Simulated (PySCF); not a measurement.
## Bond energies at r²SCAN/def2-TZVPP beside a composite method

PySCF, lowest determinants of a PBE0 search. The composite is CCSD(T) extrapolated to the basis-set limit from two correlation-consistent sets, with core-valence (CV) and scalar-relativistic (SR) terms as its label shows; it has no spin–orbit coupling and nothing beyond (T).

```
species  state (unpaired electrons)  De r²SCAN (eV)  De composite (eV)              composite  dissociates to
    LiH      singlet (closed shell)            2.38               2.51  CCSD(T)/CBS(TQ)+CV+SR          Li + H
    CaF               doublet (σ ↑)            5.94               5.51     CCSD(T)/CBS(DT)+CV          Ca + F
    BiH              triplet (π ↑↑)            2.43               2.43        CCSD(T)/CBS(DT)          Bi + H
    NaB          triplet (σ ↑, π ↑)            1.11               0.78  CCSD(T)/CBS(DT)+CV+SR          Na + B
    TlF      singlet (closed shell)            5.21               5.24     CCSD(T)/CBS(DT)+CV          Tl + F
   InCl      singlet (closed shell)            4.67               4.61     CCSD(T)/CBS(DT)+CV         In + Cl
    At2      singlet (closed shell)            1.81               1.81        CCSD(T)/CBS(TQ)         At + At
   SeCl               doublet (π ↑)            2.90               2.75        CCSD(T)/CBS(TQ)         Se + Cl
```

Problem. Does r²SCAN bind more or less than the composite, by how much on average, and where is the difference largest?

Solution. r²SCAN/def2-TZVPP binds more on average, method and basis taken together: the mean signed difference is +0.10 eV and the mean absolute one 0.14 eV; it is largest for CaF (+0.43 eV).

The molecules are drawn from runs that passed checks on state, spin purity and fit, so the hardest cases are missing and the errors look smaller than over all diatomics.

Correlated steps freeze the inner cores (1 to 18 orbitals); shallow outer-core shells are correlated. These are scalar-relativistic numbers at best; spin–orbit coupling would shift them, the dissociation energy most. Where the molecule has an RHF reference, its open-shell atoms are computed with UHF. States were picked by a PBE0 search and need not be the measured ground states.
